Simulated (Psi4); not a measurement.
CH3Cl3Si, charge +2, singlet, geometry from GFN2-xTB of the parent state (a state made from the parent by changing its charge); TPSS/6-31G in Psi4.

Input for Psi4:
```
memory 2 GB

molecule mol {
2 1
C    -2.085393   -0.430024    0.057358
Si   -0.225654   -0.046532    0.006206
Cl    0.680406   -1.195024   -1.390628
Cl    0.067757    1.900728   -0.455550
Cl    0.609762   -0.425689    1.808829
H    -2.266306   -1.469266    0.317442
H    -2.594686    0.186602    0.792742
H    -2.552211   -0.245996   -0.906287
}

set {
  basis 6-31g
  reference rks
}

energy('tpss')
print_variables()
```

What the program printed (banner, timings and long lists left out):

```
   => Loading Basis Set <=

    Name: 6-31G
    Role: ORBITAL
    Keyword: BASIS

         ---------------------------------------------------------
                                   SCF
               by Justin Turney, Rob Parrish, Andy Simmonett
                          and Daniel G. A. Smith
                              RKS Reference
         ---------------------------------------------------------

  ==> Geometry <==

    Molecular point group: c1
    Full point group: C1

    Geometry (in Angstrom), charge = 2, multiplicity = 1:

       Center              X                  Y                   Z               Mass
    ------------   -----------------  -----------------  -----------------  -----------------
         C           -2.144051810677    -0.442119922520     0.058971435721    12.000000000000
         SI          -0.284312810677    -0.058627922520     0.007819435721    27.976926534650
         CL           0.621747189323    -1.207119922520    -1.389014564279    34.968852682000
         CL           0.009098189323     1.888632077480    -0.453936564279    34.968852682000
         CL           0.551103189323    -0.437784922520     1.810442435721    34.968852682000
         H           -2.324964810677    -1.481361922520     0.319055435721     1.007825032230
         H           -2.653344810677     0.174506077480     0.794355435721     1.007825032230
         H           -2.610869810677    -0.258091922520    -0.904673564279     1.007825032230

  Running in c1 symmetry.

  Rotational constants: A =      0.05852  B =      0.05852  C =      0.04414 [cm^-1]
  Rotational constants: A =   1754.48109  B =   1754.48011  C =   1323.22056 [MHz]
  Nuclear repulsion =  440.805342519524345

  Charge       = 2
  Multiplicity = 1
  Electrons    = 72
  Nalpha       = 36
  Nbeta        = 36

  ==> Algorithm <==

  SCF Algorithm Type is DF.
  DIIS enabled.
  MOM disabled.
  Fractional occupation disabled.
  Guess Type is SAD.
  Energy threshold   = 1.00e-06
  Density threshold  = 1.00e-06
  Integral threshold = 1.00e-12

  ==> Primary Basis <==

  Basis Set: 6-31G
    Blend: 6-31G
    Number of shells: 39
    Number of basis functions: 67
    Number of Cartesian functions: 67
    Spherical Harmonics?: false
    Max angular momentum: 1

  ==> DFT Potential <==

   => LibXC <=

    Version 7.1.2
    S. Lehtola, C. Steigemann, M. J. T. Oliveira, and M. A. L. Marques,  SoftwareX 7, 1–5 (2018) (10.1016/j.softx.2017.11.002)

   => Composite Functional: TPSS <=

[...]
   @DF-RKS iter  89: -1709.01441358706279    1.21299e-03   7.69130e-04 ADIIS/DIIS
   @DF-RKS iter  90: -1708.99999943499029    1.44142e-02   1.61439e-03 ADIIS/DIIS
   @DF-RKS iter  91: -1708.98388020405241    1.61192e-02   2.21300e-03 ADIIS/DIIS
   @DF-RKS iter  92: -1709.00931174184007   -2.54315e-02   1.10622e-03 ADIIS/DIIS
   @DF-RKS iter  93: -1709.00849460854124    8.17133e-04   1.14576e-03 ADIIS/DIIS
   @DF-RKS iter  94: -1709.01067229159321   -2.17768e-03   1.26103e-03 ADIIS/DIIS
   @DF-RKS iter  95: -1709.01559141482517   -4.91912e-03   5.12482e-04 ADIIS/DIIS
   @DF-RKS iter  96: -1709.01206526481724    3.52615e-03   1.14032e-03 ADIIS/DIIS
   @DF-RKS iter  97: -1709.01599444043131   -3.92918e-03   4.97525e-04 ADIIS/DIIS
   @DF-RKS iter  98: -1709.01496645705538    1.02798e-03   6.91117e-04 ADIIS/DIIS
   @DF-RKS iter  99: -1709.01730373032001   -2.33727e-03   2.17498e-04 ADIIS/DIIS
   @DF-RKS iter 100: -1709.01522874965917    2.07498e-03   5.62903e-04 ADIIS/DIIS

PsiException: Could not converge SCF iterations in 100 iterations.

  Failed to converge.

Traceback (most recent call last):
  File "psi4", line 375, in <module>
  File "<string>", line 29, in <module>
  File "site-packages/psi4/driver/driver.py", line 533, in energy
  File "site-packages/psi4/driver/procrouting/proc.py", line 2760, in run_scf
  File "site-packages/psi4/driver/procrouting/proc.py", line 2047, in scf_helper
  File "site-packages/psi4/driver/procrouting/scf_proc/scf_iterator.py", line 93, in scf_compute_energy
  File "site-packages/psi4/driver/procrouting/scf_proc/scf_iterator.py", line 86, in scf_compute_energy
  File "site-packages/psi4/driver/procrouting/scf_proc/scf_iterator.py", line 609, in scf_iterate

psi4.driver.p4util.exceptions.SCFConvergenceError: Could not converge SCF iterations in 100 iterations.

Printing out the relevant lines from the Psithon --> Python processed input file:
    H    -2.552211   -0.245996   -0.906287
    ""","mol")
    core.IO.set_default_namespace("mol")
    core.set_global_option("BASIS", "6-31g")
    core.set_global_option("REFERENCE", "rks")
--> energy('tpss')
    print_variables()

!-------------------------------------------------------!
!                                                       !
!  Could not converge SCF iterations in 100 iterations. !
!                                                       !
!-------------------------------------------------------!
```

The run did not converge; its last values are not results.
